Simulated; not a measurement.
Valence configurations of Pu IV (all share [Rn]). Calculated with a radial shooting solver on a logarithmic mesh with Libxc functionals: Dirac Kohn-Sham, PBE, spin-unpolarised, spherical densities, point nucleus; open shells fill j = l - 1/2 first. Energies are relative to 5f5; eigenvalues in eV.

valence      E (eV)  e(5f5/2)  e(6d3/2)  e(7p1/2)  e(7p3/2)  e(7s1/2)
5f5           0.000   -28.455         -         -         -         -
5f4 7p1      12.884   -35.156         -   -19.867         -         -
5f3 6d2      15.304   -36.257   -26.087         -         -         -
5f4 7s1       7.859   -34.304         -         -         -   -24.404
5f2 6d3      26.820   -40.395   -27.508         -         -         -
5f4.5 6d0.5   2.919   -30.332   -23.916         -         -         -
5f3 7p2      30.720   -42.208         -   -21.749         -         -
5f3 6d1 7p1  22.642   -39.230   -28.166   -20.446         -         -
5f1 6d1 7p3  74.004   -54.592   -35.736   -24.269   -21.473         -
5f3 7s2      19.930   -40.552         -         -         -   -26.245

NIST lists [Rn] 5f5 as the ground configuration; this level of theory agrees among the configurations tried. The energies are those of spherical spin-averaged densities, not of single terms.

Cost: 10 timed runs behind this needed 0.24 to 0.38 s of wall time each (median 0.35 s), on one thread (processor not recorded).
